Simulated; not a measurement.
(Me2Ga-mu-SbH2)2 (C4H16Ga2Sb2). Charge 0, multiplicity 1. Geometry r2SCAN-D4/def2-SVP, basis def2-TZVP.

```csv
run,HOMO (eV),LUMO (eV)
A,-5.87,-2.10
B,-5.65,-2.18
C,-6.49,-1.59
D,-5.47,-2.06
```

In the def2 sets Sb takes a core potential; there is no spin–orbit coupling.

Q: The runs used BLYP, PBE, PBE0, r2SCAN. Estimate which is which.

A: A r2SCAN (0 % exact exchange); B PBE (0 % exact exchange); C PBE0 (25 % exact exchange); D BLYP (0 % exact exchange). Exact exchange lowers occupied and raises empty levels; among semilocal functionals meta-GGAs tend to open the gap a little, and such runs are hard to tell apart. The gap grows from 3.40 eV (BLYP) to 4.90 eV (PBE0).

Time and hardware: 4 timed runs behind this (inputs of 24 atoms) took 8.5 to 25 s of wall time each, on 4 threads of Arm Neoverse V2. The hosts were shared with other jobs. The program was a development build.
